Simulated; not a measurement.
All-electron atom: Cl in [Ne] 3s2 3p5 (the NIST ground configuration).

All-electron calculation, scalar-relativistic Kohn-Sham, r2SCAN, spin-polarised, spherical densities, finite nucleus; open shells are filled with parallel spins first; meta-GGA in the generalised Kohn-Sham scheme; Fermi nuclear charge, rms radius 3.3654 fm. Program: a radial shooting solver on a logarithmic mesh with Libxc functionals.

Energy parts (hartree):
| part | energy |
|---|---|
| total | -461.59562 |
| kinetic | 463.69089 |
| electron-nucleus | -1100.62032 |
| Hartree | 203.58128 |
| exchange-correlation | -28.24747 |

Orbitals (lengths in bohr, moments of r in powers of bohr; <r^-3> diverges for s and p1/2; r(90%) holds 90 % of the orbital's charge):
| orbital | occ. | eigenvalue (hartree) | <r^-3> | r(90%) |
|---|---|---|---|---|
| 1s up | 1 | -101.6431 | - | 0.162 |
| 1s down | 1 | -101.6346 | - | 0.162 |
| 2s up | 1 | -9.47970 | - | 0.691 |
| 2s down | 1 | -9.47548 | - | 0.691 |
| 2p up | 3 | -7.15832 | 102.6 | 0.674 |
| 2p down | 3 | -7.14926 | 102.5 | 0.674 |
| 3s up | 1 | -0.81565 | - | 2.34 |
| 3s down | 1 | -0.76813 | - | 2.36 |
| 3p up | 3 | -0.34732 | 7.492 | 2.87 |
| 3p down | 2 | -0.30457 | 7.283 | 2.95 |

The highest occupied level is 3p down at -8.288 eV. The electron density at the nucleus is 3600 e/bohr^3 (large components only). For comparison, the ionisation energy in NIST's Atomic Spectra Database is 12.968 eV (measured). In exact Kohn-Sham theory the highest level is minus the ionisation energy, but local and semilocal functionals leave it too shallow, through self-interaction and a potential that decays too fast; potentials with the right tail come closer. The spin density at the nucleus is 0.1358 e/bohr^3 (1s -0.1739, 2s 0.1794, 3s 0.1304). The density falls to 0.001 e/bohr^3 at r = 3.88 bohr. Summed over all electrons, <r^2> = 27.49 bohr^2, which gives a Langevin (diamagnetic) susceptibility term of -21.8 x 10^-6 cm^3/mol.

Timing: the calculation behind this took 0.11 s (wall time) on one thread (processor not recorded).
